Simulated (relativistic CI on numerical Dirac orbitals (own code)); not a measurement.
# What each ingredient does to the levels of Db45+

Base calculation: Dirac-Coulomb-Breit CI, KLI orbitals optimised for each configuration, a model potential for QED, unscaled Slater integrals.

Configurations in the expansion (outside the closed core [Kr]): 4d10.4f14, 4d10.4f13.5s, 4d10.4f12.5s2, 4d10.4f13.5p, 4d10.4f12.5s.5p, 4d10.4f13.5d, 4d9.4f14.5s, 4d10.4f12.5p2, 4d10.4f12.5s.5d, 4d9.4f13.5s2, 4d10.4f13.5f, 4d10.4f12.5p.5d, 4d9.4f13.5s.5p, 4d9.4f14.5p, 4d10.4f13.6s, 4d10.4f13.5g. Levels of other configurations are missing.

The lowest level and the first level of each name with at least 55 % of one term (blank where a level has no safe partner in the second run):

```tsv
Level	Base (eV)	Shift (eV)
4d10.4f14 1S_0	0.000	0.000
4d10.4f13.5s 3F°_4	324.305	+0.080
4d10.4f13.5s 3F°_2	350.282	+0.077
4d10.4f13.5p 3D_3	422.154	+0.233
4d10.4f13.5p 3G_3	448.341	+0.161
4d10.4f13.5p 3G_5	605.489	+0.111
4d10.4f13.5p 3F_4	609.546	-0.290
4d10.4f13.5p 3D_1	629.333	+0.376
4d10.4f12.5s2 3H_6	659.740	+0.732
4d10.4f12.5s2 3F_4	661.795	+0.521
4d10.4f12.5s2 3P_0	681.490	-1.241
4d10.4f12.5s2 3H_5	684.887	+0.808
4d10.4f12.5s2 3F_3	688.080	+0.520
4d10.4f12.5s2 3P_2	694.672	-0.104
4d10.4f12.5s2 1I_6	695.995	-0.360
4d10.4f12.5s2 3P_1	699.163	-0.538
4d10.4f12.5s2 3H_4	712.195	+0.694
4d10.4f12.5s2 1S_0	734.688	-1.594
4d10.4f13.5d 3P°_2	751.408	+0.575
4d10.4f12.5s.5p 3P°_0	768.929	-0.731
4d10.4f13.5d 3H°_4	780.084	+0.162
4d10.4f13.5d 3F°_2	781.337	+0.064
```

At this charge energies of transitions that change n are usually good to better than 1 %, and those within a shell (Δn = 0) to a few per cent.

(1) One thing was changed in a second run, which moved the levels as shown. Which?
A. configuration mixing switched off
B. Breit term removed
C. valence Slater integrals scaled by 0.9
D. QED terms removed

## Answers

(1) C. Valence Slater integrals scaled by 0.9. Scaling acts on the splittings between terms and on the mixing, and leaves the fine structure of pure LS terms nearly alone; in jj coupling it moves the levels of one term differently.

LS names give the leading component of a level, which can be under half, so a name can repeat, a term be missing and a line seem to break the LS rules.

Two timed runs behind this needed 1.7 s of wall time each, on one thread (processor not recorded).
